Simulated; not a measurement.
Reactions of C₃H₉GaOS (`C[CH](C)[Ga]([OH])[SH]`).

Gas-phase electronic energies from the program, PBE0-D4/def2-TZVP geometries. CBS: MP2 limit from def2 TZ/QZ plus the TZ coupled-cluster correction, frozen cores. This one scheme is used for every species. DFT in def2-TZVPP. def2 core potentials past Kr. For Br, Ga, Ge, In, Sn, Ti outer-core shells are correlated without core-valence functions, which leaves a few kJ/mol of doubt a bond. Scalar relativity is left out up to krypton. One conformer a species, not always the lowest.

| reaction | B2PLYP (kJ/mol) | PBE-D4 (kJ/mol) | HF/CBS(def2) (kJ/mol) | CCSD(T)/CBS(def2) (kJ/mol) |
| --- | --- | --- | --- | --- |
| `C[CH](C)[Ga]([OH])[SH]` + HBr → `[OH][Ga]([SH])[Br]` + `CCC` | -148 | -135 | -177 | -135 |
| `C[CH](C)[Ga]([OH])[SH]` + `O[SiH2][AlH2]` → `C[CH](C)[Ga]([OH])[OH]` + `[AlH2][SiH2]S` | 49 | 43 | 58 | 48 |
| `C[CH](C)[Ga]([OH])[SH]` + `[OH][Ti]([OH])([OH])[OH]` → `CC(C)[O][Ti]([OH])([OH])[OH]` + `[OH][GaH][SH]` | 30 | 33 | 16 | 36 |
| `C[CH](C)[Ga]([OH])[SH]` + `C[N](C)[Sn][F]` → `C[N](C)[Ga]([OH])[SH]` + `C[CH](C)[Sn][F]` | 53 | 59 | 33 | 51 |
| `C[CH](C)[Ga]([OH])[SH]` + `[OH][In]([OH])[SH]` → `[OH][Ga]([OH])[SH]` + `C[CH](C)[In]([OH])[SH]` | -26 | -20 | -28 | -21 |
| `C[CH](C)[Ga]([OH])[SH]` + `CCC` → `C[CH](C)[Ga]([OH])[CH](C)C` + H₂S | 129 | 122 | 147 | 120 |
| `C[CH](C)[Ga]([OH])[SH]` + `OB(O)O[SiH3]` → `[OH][Ga]([SH])[O][SiH3]` + `CC(C)B(O)O` | 42 | 45 | 39 | 46 |
| `C[CH](C)[Ga]([OH])[SH]` + CH₃OH → `COC(C)C` + `[OH][GaH][SH]` | 31 | 35 | 14 | 42 |
| `C[CH](C)[Ga]([OH])[SH]` + `C[CH](C)[Ge][F]` → `C[CH](C)[Ga]([OH])[CH](C)C` + `[F][Ge][SH]` | -8 | -15 | 6 | -5 |

Largest T1 diagnostic: 0.024, for `[OH][Ti]([OH])([OH])[OH]`.

Wall-clock times of runs on species here (2 to 23 atoms): PBE-D4/def2-TZVPP single point (25 runs), 0.2 to 12 s each on 2 to 4 threads, plus one NVIDIA H100 GPU for 7 of the runs; PBE0-D4/def2-TZVP vibrational analysis (17 runs), 2.9 s to 3.4 min each on 2 to 4 threads. They ran on various AMD EPYC, Arm Neoverse and Intel Xeon processors (where recorded). Some hosts and some GPUs were shared, and the program was a development build.
